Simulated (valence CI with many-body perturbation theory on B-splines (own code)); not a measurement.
Forbidden lines of At⁵³⁺

Calculated by configuration interaction combined with many-body perturbation theory (CI+MBPT): four valence electrons over a frozen Dirac-Fock core [Ar] 3d10, a basis of 11 s, 11 p, 9 d, 7 f, 5 g, 2 h, 1 i functions for each j, with the one-electron correlation potential Σ1, the two-electron term Σ2, the three-electron term Σ3, Breit, model QED; selected CI, second order for the rest (own B-spline code, finite nucleus).

No measured spectrum was set against this ion. As an estimate, large intervals hold to a few tenths of a per cent, small ones and those within an open d or f shell to about a per cent.

Lines 1 to 11 of 11 in falling wavelength, among levels below 811.60 eV, chosen from the decays that carry over 1 % of a level's rate. Wavelengths and rates use the calculated energies. Electric multipoles are in the length gauge, E1 and E2 with the static RPA response of the core. S is in atomic units (e²a₀⁴ for E2 and M2, e²a₀⁶ for E3), for M1 in squared Bohr magnetons. Weak lines are less certain than strong ones. Lines between different terms over intervals too small for the method are left out, as are lines whose strength nearly cancels.

Levels are named by their leading jj configuration (3d3/2^4 stands for four electrons in 3d with j = 3/2), which in mixed levels can hold well under half, so a name can repeat and another be missing.

```
λ vac (nm)                   Upper                   Lower  Type   A (s⁻¹)  S (a.u.)
     6.461  (4s^2 4p3/2 4d5/2) J=4  (4s^2 4p1/2 4d5/2) J=3    M1  3.70e+07  3.33e+00
     6.461  (4s^2 4p3/2 4d5/2) J=4  (4s^2 4p1/2 4d5/2) J=3    E2  1.06e+06  9.64e-03
     6.424  (4s^2 4p3/2 4d5/2) J=4  (4s^2 4p1/2 4d5/2) J=2    E2  1.78e+06  1.56e-02
     6.287  (4s^2 4p1/2 4p3/2) J=1      (4s^2 4p1/2^2) J=0    M1  4.79e+07  1.32e+00
     6.162      (4s^2 4p3/2^2) J=2  (4s^2 4p1/2 4p3/2) J=2    M1  3.78e+07  1.64e+00
     6.162      (4s^2 4p3/2^2) J=2  (4s^2 4p1/2 4p3/2) J=2    E2  5.16e+06  2.05e-02
     6.126  (4s^2 4p1/2 4p3/2) J=2      (4s^2 4p1/2^2) J=0    E2  2.86e+06  1.10e-02
     6.007      (4s^2 4p3/2^2) J=2  (4s^2 4p1/2 4p3/2) J=1    M1  3.87e+07  1.55e+00
     6.007      (4s^2 4p3/2^2) J=2  (4s^2 4p1/2 4p3/2) J=1    E2  2.38e+06  8.32e-03
     5.836      (4s^2 4p3/2^2) J=0  (4s^2 4p1/2 4p3/2) J=2    E2  9.25e+06  5.59e-03
     5.697      (4s^2 4p3/2^2) J=0  (4s^2 4p1/2 4p3/2) J=1    M1  8.72e+07  5.97e-01
```

Timing: the calculation behind this took 5.5 min of wall time on one thread of Intel Xeon Platinum 8259CL (Skylake/Cascade Lake). The host was shared, so the time is rough.
